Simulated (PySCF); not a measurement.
Record of a relaxation.

Species: C2H2BBrN2.
Numbering: `[CH:1]#[N+:2][B@H-:3]([Br:4])[C:5]#[N:6]` (hydrogens: H7 on C1; H8 on B3)
Bond orders are those of one Lewis drawing.

Method: PySCF 2.14.0, PBE0-D3(BJ)/def2-SVP geometry optimisation, gas phase; density fitting, grid level 1; the optimiser is geomeTRIC in internal coordinates, started from a GFN2-xTB structure with every atom displaced at random (about 0.01 Å). The frame can shift and turn from step to step; on so coarse a grid that alone can change the energy by a few meV, and forces under 0.02 eV/Å are noise.

Step 0: E = -75780.8953 eV, largest atomic force 5.095 eV/Å
```
atom  x, y, z in Å  |  force x, y, z in eV/Å
C1      1.893   -0.366   -0.355   -4.585   1.159   1.896
N2      0.826   -0.143    0.073    4.553  -0.885  -1.735
B3     -0.571   -0.001    0.542   -0.736  -0.306   0.183
Br4    -1.230   -1.887    0.468   -0.300  -0.320   0.141
C5     -1.293    0.911   -0.476    0.251  -0.487   0.762
N6     -1.871    1.583   -1.203   -0.767   1.000  -1.101
H7      2.837   -0.546   -0.754    1.641  -0.350  -0.643
H8     -0.535    0.429    1.653   -0.057   0.189   0.496
```

Step 1: E = -75781.0730 eV, largest atomic force 0.688 eV/Å
```
atom  x, y, z in Å  |  force x, y, z in eV/Å
C1      1.919   -0.258   -0.367    0.567  -0.313  -0.232
N2      0.852   -0.225    0.034   -0.113   0.308  -0.003
B3     -0.593   -0.079    0.531   -0.232  -0.127   0.167
Br4    -1.343   -1.935    0.556   -0.022  -0.033   0.004
C5     -1.317    0.874   -0.478   -0.127   0.031  -0.035
N6     -1.871    1.584   -1.208    0.024   0.031  -0.025
H7      2.922   -0.364   -0.769   -0.106   0.086   0.086
H8     -0.514    0.383    1.648    0.009   0.017   0.038
```

Step 2: E = -75781.0831 eV, largest atomic force 0.352 eV/Å
```
atom  x, y, z in Å  |  force x, y, z in eV/Å
C1      1.933   -0.267   -0.373   -0.121  -0.192   0.044
N2      0.858   -0.214    0.022    0.245   0.207  -0.146
B3     -0.596   -0.077    0.528   -0.173  -0.075   0.091
Br4    -1.339   -1.939    0.555    0.023   0.029  -0.007
C5     -1.336    0.877   -0.476   -0.028  -0.029   0.009
N6     -1.893    1.590   -1.201    0.022   0.010  -0.004
H7      2.939   -0.373   -0.755    0.013   0.050   0.019
H8     -0.512    0.384    1.647    0.019  -0.001  -0.005
```

Step 3: E = -75781.0891 eV, largest atomic force 0.201 eV/Å
```
atom  x, y, z in Å  |  force x, y, z in eV/Å
C1      1.938   -0.279   -0.379   -0.175  -0.054   0.083
N2      0.862   -0.193    0.004    0.105   0.080  -0.072
B3     -0.600   -0.074    0.526   -0.036  -0.014   0.005
Br4    -1.318   -1.942    0.549    0.015   0.011  -0.003
C5     -1.358    0.877   -0.470    0.018  -0.025   0.024
N6     -1.917    1.592   -1.192    0.012  -0.006   0.006
H7      2.953   -0.386   -0.737    0.051   0.011  -0.021
H8     -0.505    0.384    1.646    0.011  -0.004  -0.020
```

Step 4: E = -75781.0900 eV, largest atomic force 0.054 eV/Å
```
atom  x, y, z in Å  |  force x, y, z in eV/Å
C1      1.937   -0.282   -0.381   -0.041  -0.008   0.034
N2      0.862   -0.182   -0.003   -0.006   0.018  -0.013
B3     -0.602   -0.073    0.526    0.027  -0.005  -0.018
Br4    -1.305   -1.946    0.545    0.005   0.003   0.001
C5     -1.366    0.876   -0.466    0.002  -0.004   0.012
N6     -1.925    1.592   -1.187    0.003  -0.003   0.001
H7      2.955   -0.389   -0.732    0.011   0.001  -0.014
H8     -0.501    0.384    1.645   -0.001  -0.002  -0.003
```

Step 5: E = -75781.0901 eV, largest atomic force 0.031 eV/Å
```
atom  x, y, z in Å  |  force x, y, z in eV/Å
C1      1.937   -0.281   -0.382    0.006  -0.001   0.010
N2      0.861   -0.179   -0.004   -0.025   0.005   0.001
B3     -0.602   -0.073    0.526    0.028  -0.002  -0.012
Br4    -1.299   -1.947    0.545    0.000  -0.003   0.001
C5     -1.368    0.875   -0.464   -0.004   0.002   0.004
N6     -1.928    1.590   -1.184    0.000  -0.001   0.000
H7      2.954   -0.389   -0.734   -0.003   0.001  -0.006
H8     -0.500    0.384    1.645   -0.002   0.000   0.002
```

Step 6: E = -75781.0901 eV, largest atomic force 0.024 eV/Å
```
atom  x, y, z in Å  |  force x, y, z in eV/Å
C1      1.936   -0.278   -0.383    0.023   0.003  -0.007
N2      0.861   -0.175   -0.006   -0.020  -0.003   0.006
B3     -0.600   -0.074    0.526    0.014   0.001  -0.001
Br4    -1.292   -1.950    0.545   -0.002  -0.004   0.000
C5     -1.371    0.873   -0.461   -0.005   0.002  -0.001
N6     -1.933    1.588   -1.181   -0.002   0.000   0.000
H7      2.953   -0.386   -0.738   -0.007   0.001   0.000
H8     -0.500    0.382    1.645   -0.001   0.000   0.003
```

Q: Summarise the path.

A: The energy falls by 18.80 kJ/mol from step 0 to step 6; nine tenths of that is first reached at step 1. It falls at every step. The largest force goes from 5.095 to 0.024 eV/Å. Among the bonds N2–B3 changes most, from 1.480 to 1.558 Å; the atoms move by 0.088 Å rms after alignment.

Q: Follow the three bonds and two angles with the largest change from start to end.

A: 
```json
{"step": "0", "E above end (kJ/mol)": "18.80", "largest force (eV/Å)": "5.095", "N2–B3 (Å)": "1.480", "C1–H7 (Å)": "1.041", "C1≡N2 (Å)": "1.171", "C1–N2–B3 (°)": "173.6", "N2–B3–Br4 (°)": "102.0"}
{"step": "1", "E above end (kJ/mol)": "1.65", "largest force (eV/Å)": "0.688", "N2–B3 (Å)": "1.535", "C1–H7 (Å)": "1.086", "C1≡N2 (Å)": "1.141", "C1–N2–B3 (°)": "175.9", "N2–B3–Br4 (°)": "105.6"}
{"step": "2", "E above end (kJ/mol)": "0.68", "largest force (eV/Å)": "0.352", "N2–B3 (Å)": "1.546", "C1–H7 (Å)": "1.082", "C1≡N2 (Å)": "1.145", "C1–N2–B3 (°)": "177.4", "N2–B3–Br4 (°)": "105.7"}
{"step": "3", "E above end (kJ/mol)": "0.10", "largest force (eV/Å)": "0.201", "N2–B3 (Å)": "1.558", "C1–H7 (Å)": "1.081", "C1≡N2 (Å)": "1.145", "C1–N2–B3 (°)": "179.9", "N2–B3–Br4 (°)": "105.6"}
{"step": "4", "E above end (kJ/mol)": "0.01", "largest force (eV/Å)": "0.054", "N2–B3 (Å)": "1.560", "C1–H7 (Å)": "1.082", "C1≡N2 (Å)": "1.145", "C1–N2–B3 (°)": "178.9", "N2–B3–Br4 (°)": "105.5"}
{"step": "5", "E above end (kJ/mol)": "0.00", "largest force (eV/Å)": "0.031", "N2–B3 (Å)": "1.560", "C1–H7 (Å)": "1.082", "C1≡N2 (Å)": "1.144", "C1–N2–B3 (°)": "178.6", "N2–B3–Br4 (°)": "105.5"}
{"step": "6", "E above end (kJ/mol)": "0.00", "largest force (eV/Å)": "0.024", "N2–B3 (Å)": "1.558", "C1–H7 (Å)": "1.082", "C1≡N2 (Å)": "1.144", "C1–N2–B3 (°)": "178.5", "N2–B3–Br4 (°)": "105.5"}
```

What follows is the cost of the whole optimisation. On Arm Neoverse N1, one thread (shared host), this took 51 s and 0.45 GiB of memory at its peak.
